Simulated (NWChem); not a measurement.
System: C$_{3}$H$_{8}$BN; SMILES of its parts BC.CC#N

NWChem input:

```
start job
memory heap 200 mb stack 900 mb global 1100 mb
geometry units angstroms noautosym nocenter noautoz
  B      0.684133     1.460494     0.053050
  H      1.430203     1.593810    -0.897199
  H      1.275166     1.604127     1.105401
  C     -0.702213     2.296182    -0.058610
  H     -1.391260     2.113511     0.778012
  H     -1.254024     2.104912    -0.989738
  H     -0.465432     3.367971    -0.045426
  C     -0.244536    -2.616541     0.002823
  C      0.079420    -1.196341     0.020363
  N      0.343136    -0.073672     0.034682
  H     -1.327929    -2.752416    -0.074958
  H      0.107190    -3.093355     0.923324
  H      0.235695    -3.100635    -0.853578
end
basis spherical
  B library pcsseg-1
  H library pcsseg-1
  C library pcsseg-1
  N library pcsseg-1
end
dft
  xc bhlyp
  iterations 150
end
property
  shielding 10 1 2 4 5 7 8 9 10 11 12
  efieldgrad
end
task dft property
```

The geometry was optimised at B3LYP/6-31G* (spherical d).

GIAO values for the isolated, static molecule; σ is the absolute isotropic shielding, δ = σ(reference) − σ with the isolated reference molecule computed at the same levels (11B: boron trifluoride, 13C: tetramethylsilane, 1H: tetramethylsilane, 15N: ammonia).

Atoms are numbered as in the input.

**Question.** Predict the main results of this run. (BHandHLYP/pcSseg-1, GIAO.) Quantities: δ B1 (ppm); δ H2 (ppm); δ C4 (ppm); δ H5 (rotor mean) (ppm); δ C9 (ppm); δ N10 (ppm); δ H11 (rotor mean) (ppm).

**Answer.** 
- δ B1 (ppm) = -34.5
- δ H2 (ppm) = 2.21
- δ C4 (ppm) = 2.2
- δ H5 (rotor mean) (ppm) = -0.08
- δ C9 (ppm) = 118.9
- δ N10 (ppm) = 250.6
- δ H11 (rotor mean) (ppm) = 2.21
